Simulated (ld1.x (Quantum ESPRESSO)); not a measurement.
# Gd: TM pseudisation with PBEsol, scalar-relativistic reference atom.

Gd (Z = 64), norm-conserving Troullier–Martins (Kleinman–Bylander form), made with ld1.x (Quantum ESPRESSO) 7.5 (PBEsol, scalar-relativistic). Core [Kr] 4d10 5s2, reference 4f7 5p6 5d1 6s1 6p1. Waves: 6s (bound): rc 3.45 bohr; 5p (bound): rc 2.55 bohr; 5d (bound): rc 2.70 bohr; 4f (bound): rc 1.10 bohr. Local part: all-electron potential smoothed inside 1.45 bohr (lloc = -1). Core correction: none.

Occupied shells without a wave of their own: 6p. They enter only through the test configuration that unscreens the potential.

All-electron outer shells of the reference configuration (PBEsol, scalar-relativistic, ld1.x):

```csv
shell,level (eV),outermost node (bohr),outermost maximum (bohr)
4d,-148.90,0.27,0.56
5s,-51.08,0.65,1.20
5p,-28.57,0.70,1.35
4f,-10.03,–,0.56
6s,-4.88,1.60,3.33
5d,-3.57,0.79,1.95
6p,-1.92,1.92,4.50
```

What the tests gave:

| Item | Value |
| --- | --- |
| Cutoffs needed | 300 Ry and over 300 Ry (the cutoffs (Ry, on a coarse ladder) from which the occupation-weighted sum of valence levels, in a spherical-Bessel basis at the reference potential, stays within 10 and 1 mRy of its value at 400 Ry) |
| Ghost test | ghost states, extra bound levels that the all-electron valence spectrum of the same l lacks: s at -171.9 eV, s at -1.90 eV; a true bound ghost makes a file unfit for plane-wave use (spherical-Bessel basis up to 400 Ry, 20 bohr box) |
| Configuration tests | 3 of 7 tests not solved or not reliable; not counted: 4f7 5p6 5d1 6s1 6p0 (solver errors, printed error -2263 eV); 4f6 5p6 5d2 6s1 6p0 (solver errors, printed error -3.1 eV); 4f7 5p5 5d1 6s2 6p0 (solver errors, printed error -2207 eV) |

Generation and tests took about 4.2 s on one core of a shared server CPU.
